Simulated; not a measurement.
All-electron atom: Ce III in [Kr] 4d10 4f2 5s2 5p5.5 5d0.5 (fractional occupations, a model configuration).

Calculated with a radial shooting solver on a logarithmic mesh with Libxc functionals: Dirac Kohn-Sham, XLYP, spin-unpolarised, spherical densities, point nucleus; open shells fill j = l - 1/2 first.

Energy parts (eV):
total: -241247.47
kinetic: 258856.27
electron-nucleus: -587173.70
Hartree: 92823.98
exchange-correlation: -5754.01

Orbitals (lengths in bohr, moments of r in powers of bohr; <r^-3> diverges for s and p1/2):
orbital	occ.	eigenvalue (eV)	<r^2>	<r^-3>	<r>
1s1/2	2	-40252.53	0.0008206	-	0.02457
2s1/2	2	-6448.153	0.01300	-	0.1047
2p1/2	2	-6088.597	0.009530	-	0.08793
2p3/2	4	-5641.688	0.01079	7091	0.09413
3s1/2	2	-1392.760	0.08862	-	0.2783
3p1/2	2	-1240.519	0.08351	-	0.2680
3p3/2	4	-1152.690	0.09105	1431	0.2802
3d3/2	4	-886.5476	0.07454	234.7	0.2513
3d5/2	6	-867.6773	0.07668	213.4	0.2551
4s1/2	2	-287.0381	0.4604	-	0.6386
4p1/2	2	-230.6059	0.4926	-	0.6579
4p3/2	4	-211.8518	0.5347	306.3	0.6856
4d3/2	4	-119.3548	0.6425	41.41	0.7438
4d5/2	6	-116.0946	0.6598	37.28	0.7538
4f5/2	2	-14.0548	1.948	3.848	1.197
4f7/2	0	-13.7612	2.006	3.728	1.214
5s1/2	2	-50.8157	2.656	-	1.537
5p1/2	2	-35.7396	3.388	-	1.730
5p3/2	3.5	-33.1059	3.719	42.66	1.812
5d3/2	0.5	-14.1027	8.241	2.906	2.668
5d5/2	0	-13.8782	8.484	2.595	2.707

The highest occupied level is 4f5/2 at -14.055 eV. The density falls to 0.001 e/bohr^3 at r = 3.84 bohr.

Run time: the calculation behind this took 0.2 s of wall time on one thread (processor not recorded).
